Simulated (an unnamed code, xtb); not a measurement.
# Ranking isomers of C5H5ClN2O

8 gas-phase structures of C5H5ClN2O, from a drawn sample of its isomers (lower ones may exist). Each was relaxed with GFN2-xTB; where two conformers were screened, the lower at r2SCAN-D4/def2-SVP is listed:

A. `Clc1ncn2c1COC2`, a singlet
B. `CC(=O)c1ncc(Cl)[nH]1`, a singlet
C. `CC(=O)n1cncc1Cl`, a singlet
D. `Cn1ncc(C=O)c1Cl`, a singlet
E. `Clc1nnc(C2CC2)o1`, a singlet
F. `Cn1cnc(C=O)c1Cl`, a singlet
G. `C=COc1cnc(Cl)[nH]1`, a singlet
H. `COc1cnc(Cl)nc1`, a singlet

Estimate their order in r2SCAN-D4/def2-SVP energy at these geometries, lowest first.

Calculated order at r2SCAN-D4/def2-SVP: B (0.000), C (0.325), F (0.573), H (0.868), D (1.005), A (1.166), G (1.519), E (2.051) eV.

Energies above the lowest of each column, in eV; the last columns are at B3LYP/def2-SVP geometries and were run for some of them only (a dash: not run or not comparable):

```
structure  GFN2-xTB  HF/STO-3G  r2SCAN-D4/def2-SVP  B3LYP/def2-SVP  CCSD(T)/def2-SVP + ΔMP2/def2-TZVPP
        B     0.136      0.637               0.000           0.000                               0.000
        C     0.000      0.680               0.325           0.310                               0.252
        F     0.322      0.915               0.573           0.539                               0.504
        H     0.419      0.685               0.868               –                                   –
        D     0.818      1.230               1.005               –                                   –
        A     0.073      0.000               1.166               –                                   –
        G     0.846      1.698               1.519               –                                   –
        E     1.040      1.243               2.051               –                                   –
```

CCSD(T)/def2-SVP + ΔMP2/def2-TZVPP puts B lowest of those it was run on; GFN2-xTB picks C, HF/STO-3G picks A. Flexible structures stand in one conformer each, not always the lowest. Frequencies (GFN2-xTB) were run for B, C, F alone. ΔMP2 is the change of the MP2 energy from the smaller to the larger basis.

Over these structures GFN2-xTB departs from r2SCAN-D4/def2-SVP by 0.333 eV on average once a common shift is removed. The r2SCAN-D4/def2-SVP energy: about 3.1 s on a shared host (unnamed code).

Hardware for the timed run behind this: 4 threads of Arm Neoverse V1. The machine was shared with other jobs.
